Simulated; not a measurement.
C2H8GaN can be A, `C[N](C)[GaH2]`, or B, `C[CH](N)[GaH2]`.

Calculated with an electronic-structure code (gas phase, PBE0-D4/def2-TZVP geometries, no zero-point term in ΔE). CBS: MP2 limit from def2 TZ/QZ plus the TZ coupled-cluster correction, frozen cores. Functionals use def2-TZVPP. For Ga outer-core shells are correlated without core-valence functions, which leaves a few kJ/mol of doubt a bond. Scalar relativity is left out up to krypton. One conformer a species, not always the lowest. Close contacts that the SMILES don't draw, and that count in the energies: Ga···N 2.54 Å in `C[CH](N)[GaH2]`.

A:

Z-matrix (Å, degrees):
```
C
N 1 1.440
H 1 1.092 2 110.8
H 1 1.100 2 111.5 3 120.2
H 1 1.100 2 111.5 3 -120.2
C 2 1.440 1 112.9 3 180.0
Ga 2 1.820 1 123.6 3 -0.0
H 6 1.092 2 110.8 1 180.0
H 6 1.100 2 111.6 1 59.8
H 6 1.100 2 111.6 1 -59.8
H 7 1.561 2 116.1 1 -180.0
H 7 1.561 2 116.1 1 0.0
```

B:

```xyz
12

C     0.896   -0.834   -0.939
C     0.489    0.267    0.009
N    -0.575    1.091   -0.599
Ga   -0.585   -0.172    1.607
H     1.718   -1.418   -0.518
H     1.217   -0.426   -1.904
H     0.069   -1.526   -1.128
H     1.332    0.929    0.209
H    -0.799    1.946   -0.108
H    -1.413    0.583   -0.850
H    -0.687    0.870    2.782
H    -1.662   -1.311    1.439
```

Which isomer does CCSD(T)/CBS put lower? Give the gap. (Estimate.)

The program gave: A, by 53.9 kJ/mol.

Give E(B) − E(A) in kJ/mol with ωB97M-V, CCSD(T)/def2-TZVPP, PBE0-D4, CCSD/def2-TZVPP, B2PLYP, PBE-D4, CCSD(T)/def2-SVP. (Best estimate.)

The program gave: ωB97M-V 53.3, CCSD(T)/def2-TZVPP 59.7, PBE0-D4 51.4, CCSD/def2-TZVPP 61.2, B2PLYP 60.4, PBE-D4 47.8, CCSD(T)/def2-SVP 73.9. None reverses the order clearly.

Does the order hold for the free energy at 298.15 K (harmonic terms from PBE0-D4)? (An estimate is asked.)

The program gave: Yes: G(B) − G(A) = +49.4 kJ/mol, for one conformer each.

Largest T1 diagnostic: 0.015.

From PBE to PBE0 (25 % exact exchange), in def2-TZVPP and without D4, E(B) − E(A) moves by +3.6 kJ/mol. At CCSD(T), def2-SVP lies +20.0 kJ/mol from the extrapolated value and def2-TZVPP +5.8 kJ/mol.

Wall-clock times of runs on species here (12 atoms): PBE-D4/def2-TZVPP single point (2 runs), 3.1 to 4.3 s each on 2 to 4 threads; CCSD(T)/def2-SVP single point (2 runs), 8 to 13 s each on 2 to 4 threads; PBE0-D4/def2-TZVP relaxation (2 runs), 25 to 58 s each on 2 to 4 threads, plus one NVIDIA H100 GPU for one of the runs; PBE0-D4/def2-TZVP vibrational analysis (2 runs), 2 to 2.8 min each on 2 to 4 threads, plus one NVIDIA H100 GPU for one of the runs. They ran on AMD EPYC 7R13 or Arm Neoverse V1. The hosts and some GPUs were shared with other jobs. The program was a development build.
